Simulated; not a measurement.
Reactions of FH4InSi, SMILES `F[SiH2][InH2]`.

Computed with an electronic-structure code on PBE0-D4/def2-TZVP structures; ΔE is electronic, products minus reactants. CCSD(T)/CBS adds triple-zeta CCSD(T) − MP2 to the extrapolated MP2 energy (def2 sets, frozen cores). This one scheme is used for every species. DFT in def2-TZVPP. Elements past krypton have def2 core potentials. For Br, Ga, Ge, In, Zr outer-core shells are correlated without core-valence functions, which leaves a few kJ/mol of doubt a bond. Scalar relativity is left out up to krypton. Each species was taken in one conformer, which may not be the lowest.

| reaction | ωB97M-V (kcal/mol) | PBE-D4 (kcal/mol) |
| --- | --- | --- |
| `F[SiH2][InH2]` + `C=C` → `C=[CH][InH2]` + `F[SiH3]` | 7.8 | 10.4 |
| `F[SiH2][InH2]` + `O=C[SiH2]BO` → `OB[SiH2][SiH2]F` + `O=[CH][InH2]` | 10.9 | 8.3 |
| `F[SiH2][InH2]` + `C[O][GeH]([F])[Cl]` → `F[SiH2][GeH]([F])[Cl]` + `C[O][InH2]` | 5.2 | 2.2 |
| `F[SiH2][InH2]` + `[NH2][Zr]([NH2])([F])[F]` → `N[SiH2][InH2]` + `[NH2][Zr]([F])([F])[F]` | -9.1 | -9.7 |
| `F[SiH2][InH2]` + H₂S → `[SH][InH2]` + `F[SiH3]` | -20.2 | -18.2 |
| `F[SiH2][InH2]` + `[AlH2][N]([SiH3])[SiH3]` → `[SiH3][N]([SiH3])[InH2]` + `F[SiH2][AlH2]` | 24.1 | 21.1 |
| `F[SiH2][InH2]` + `BCBCl` → `BCB[SiH2]F` + `[Cl][InH2]` | 2.0 | 2.7 |
| `F[SiH2][InH2]` + `C=[C](F)[GaH2]` → `C=[C]([GaH2])[InH2]` + `F[SiH2]F` | -44.2 | -38.1 |
| `F[SiH2][InH2]` + `[OH][GaH][Br]` → `[OH][GaH][SiH2]F` + `[Br][InH2]` | -0.1 | -1.0 |
| `F[SiH2][InH2]` + `BCC[SiH3]` → `B[SiH2][InH2]` + `FCC[SiH3]` | 44.1 | 36.2 |

Q: Give the CCSD(T)/CBS values in the same order. (An estimate is asked.)

A: the program gave: 6.8, 10.2, 3.5, -7.8, -21.3, 20.0, 0.8, -49.2, -1.1, 44.2 kcal/mol.

Largest T1 diagnostic: 0.017, for `O=[CH][InH2]`.

Wall times of runs on species here (3 to 13 atoms): PBE-D4/def2-TZVPP single point (30 runs), 0.2 to 5.5 s each; B97M-V/def2-TZVPP single point (26 runs), 0.55 to 20 s each; PBE0-D4/def2-TZVP relaxation (29 runs), 0.6 s to 1.7 min each; PBE0-D4/def2-TZVP vibrational analysis (26 runs), 2.9 s to 6.4 min each. They ran on 2 to 4 threads of various AMD EPYC, Arm Neoverse and Intel Xeon processors (where recorded). Some hosts were shared with other jobs. The program was a development build.
